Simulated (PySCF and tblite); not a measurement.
Values are calculated unless marked as measured or tabulated.
C8H11N, numbered as in [CH3:1][NH:2][CH2:3][c:4]1[cH:5][cH:6][cH:7][cH:8][cH:9]1.

Level: PBE0-D3(BJ)/pcSseg-1 (IEF-PCM, chloroform)//GFN2-xTB, thermal terms from GFN2-xTB, symmetry numbers and mirror pairs counted. Conformers within 3 kcal/mol (GFN2-xTB free energy) were kept, 8 at most. Couplings: B3LYP/6-31G* with pcJ-1 on H (gas phase; spin-dipole term only for pairs with B, N, F, Si or P). Couplings are for ¹H. H–H couplings come out 0.1 to 0.9 Hz lower than with pcJ-1 on all atoms. Programs: PySCF with density fitting and tblite.

Torsions listed: C1–N2–C3–C4, N2–C3–C4–C5. Of a mirror pair one member is shown.

```csv
conformer,shape,weight %
1,"-70°, 136°",47.9
2,"-179°, 142°",35.4
3,"-66°, 100°",16.6
```

Q: Give the couplings in each conformer and the averages at 298.15 K (pairs that fast motion interchanges averaged).

A: 
```tsv
coupling	pairs	1	2	3	average (Hz)
²J(H1,H1)	3	-12.2	-12.2	-12.1	-12.2
³J(H1,H2)	3	6.7	6.7	6.4	6.6
³J(H2,H3)	2	2.6	8.0	7.9	5.4
²J(H3,H3)	1	-12.8	-12.7	-14.0	-12.9
³J(H5,H6)	2	8.7	8.8	8.5	8.7
³J(H6,H7)	2	8.4	8.4	8.4	8.4
```

The run behind this (20 atoms in its input) took 6.2 min (wall time) on one thread of Arm Neoverse V1. The host was shared with other jobs, which can slow a run.
